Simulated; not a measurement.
Problem. The lawrencium ion Lr8+ is in [Hg] 5f(5/2: 6, 7/2: 4) 6p(1/2: 2, 3/2: 3). Method: Dirac Kohn-Sham, BLYP, spin-unpolarised, spherical densities, finite nucleus; Fermi nuclear charge, rms radius of each element as measured or else 0.836 A^(1/3) + 0.57 fm; computed with a radial shooting solver on a logarithmic mesh with Libxc functionals. Sub-shells are occupied by j as written (lower j first in brackets). One electron is removed from 6p3/2, 5f7/2, 5f5/2, 6p1/2 in turn, with full relaxation. Which removal costs least, and what does each cost?

Solution. 6p3/2 138.93 eV; 5f7/2 141.11 eV; 5f5/2 144.48 eV; 6p1/2 164.85 eV. The 6p3/2 electron leaves first.

Time and hardware: 5 timed runs behind this took 0.24 to 0.25 s of wall time each (median 0.25 s), on one thread (processor not recorded).
